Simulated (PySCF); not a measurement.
Job file and geometry (Å, from GFN2-xTB) of an NMR shielding run on `C1CC([NH2+][B@@-](C#N)(N)Cl)C1`, C5H11BClN3, GIAO PBE0/pcSseg-1 NMR shielding, non-relativistic, gas phase in PySCF 2.14.0, density-fitted response routines; density fitting, a coarse starting grid and PySCF grid level 2 are the driver's defaults:

```
$ OMP_NUM_THREADS=1 python probes_run.py task.json out

{"job": {"kind": "nmr", "xc": "PBE0", "basis": "pcSseg-1"}, "charge": 0, "multiplicity": 1}
N      1.701846    -2.323068    -1.581025
C      1.817714    -1.422893    -0.879068
B      2.038029    -0.217897     0.068668
N      2.408748     1.031688    -0.585690
Cl     3.151549    -0.771144     1.527499
N      0.634990     0.065443     0.915053
C     -0.521515     0.444929     0.101942
C     -1.255983    -0.708770    -0.594167
C     -2.588259    -0.170786    -0.046099
C     -1.810201     0.793237     0.864366
H      2.865751     0.972469    -1.480403
H      2.865201     1.733626    -0.024484
H      0.436457    -0.766324     1.471019
H      0.874837     0.815227     1.562893
H     -0.187468     1.223354    -0.585657
H     -0.985724    -1.681172    -0.189098
H     -1.155227    -0.750149    -1.674298
H     -3.219477    -0.895176     0.461435
H     -3.178763     0.343432    -0.799191
H     -2.116565     1.835865     0.832973
H     -1.784859     0.465050     1.902347
```

Problem. Write the output of this run.

Solution. 
```
coarse grid: 18152 points
cycle   1  E = -845.7186326827  dE =  1.258e+00  |g| = 5.969e-01  |ddm| = 4.123e+00
cycle   2  E = -845.6416838054  dE =  7.695e-02  |g| = 8.768e-01  |ddm| = 1.356e+00
cycle   3  E = -845.7986226016  dE = -1.569e-01  |g| = 2.366e-01  |ddm| = 7.212e-01
cycle   4  E = -845.8098967909  dE = -1.127e-02  |g| = 7.082e-02  |ddm| = 1.886e-01
cycle   5  E = -845.8108907028  dE = -9.939e-04  |g| = 1.913e-02  |ddm| = 5.714e-02
cycle   6  E = -845.8109652476  dE = -7.454e-05  |g| = 3.472e-03  |ddm| = 1.796e-02
cycle   7  E = -845.8109672426  dE = -1.995e-06  |g| = 1.376e-03  |ddm| = 3.657e-03
final grid: 171064 points
cycle   8  E = -845.8618640599  dE = -7.018e-05  |g| = 1.090e-02  |ddm| = 4.271e-02
cycle   9  E = -845.8618501913  dE =  1.387e-05  |g| = 1.341e-02  |ddm| = 2.033e-02
cycle  10  E = -845.8618914892  dE = -4.130e-05  |g| = 1.200e-03  |ddm| = 1.145e-02
cycle  11  E = -845.8618916566  dE = -1.674e-07  |g| = 7.509e-04  |ddm| = 1.347e-03
cycle  12  E = -845.8618917698  dE = -1.132e-07  |g| = 1.953e-04  |ddm| = 5.137e-04
cycle  13  E = -845.8618917776  dE = -7.798e-09  |g| = 5.545e-05  |ddm| = 1.741e-04
cycle  14  E = -845.8618917783  dE = -6.592e-10  |g| = 1.157e-05  |ddm| = 5.240e-05
converged SCF energy = -845.8618917783

GIAO shielding tensors (ppm)
atom      isotropic    diamagn.    paramagn.     s11        s22        s33       span
  0 N      -70.745     339.153    -409.898   -253.417   -231.153    272.335    525.752
  1 C       55.283     262.379    -207.095    -64.750    -61.115    291.715    356.465
  2 B      110.023     182.498     -72.475     89.287    117.559    123.224     33.937
  3 N      225.210     311.826     -86.616    198.710    222.531    254.389     55.680
  4 Cl     843.412    1146.624    -303.211    707.635    797.698   1024.904    317.270
  5 N      153.477     323.360    -169.883    121.550    141.584    197.298     75.748
  6 C      140.721     247.411    -106.691    119.110    141.959    161.092     41.982
  7 C      156.391     248.772     -92.381    141.364    149.344    178.465     37.101
  8 C      172.435     253.493     -81.057    163.041    169.544    184.721     21.679
  9 C      157.334     251.113     -93.779    139.885    149.539    182.578     42.693
 10 H       30.479      28.602       1.877     24.024     26.828     40.586     16.562
 11 H       31.650      28.992       2.658     25.053     28.496     41.401     16.348
 12 H       28.553      34.633      -6.080     22.985     29.966     32.707      9.722
 13 H       29.046      33.748      -4.702     23.996     28.491     34.651     10.655
 14 H       27.347      32.593      -5.246     22.469     29.085     30.487      8.018
 15 H       29.390      33.680      -4.290     25.248     29.964     32.958      7.710
 16 H       28.814      32.517      -3.702     24.319     28.129     33.995      9.676
 17 H       29.725      29.797      -0.072     25.769     26.687     36.721     10.952
 18 H       29.749      30.322      -0.574     26.498     26.674     36.073      9.575
 19 H       29.250      30.315      -1.065     25.542     26.645     35.564     10.022
 20 H       29.888      31.657      -1.769     26.532     28.946     34.186      7.654
```

Size and cost of the density-fitted run: 232 basis functions, 2.2 min wall time on 1 thread of an Intel Xeon, shared host; peak memory 1.1 GiB.
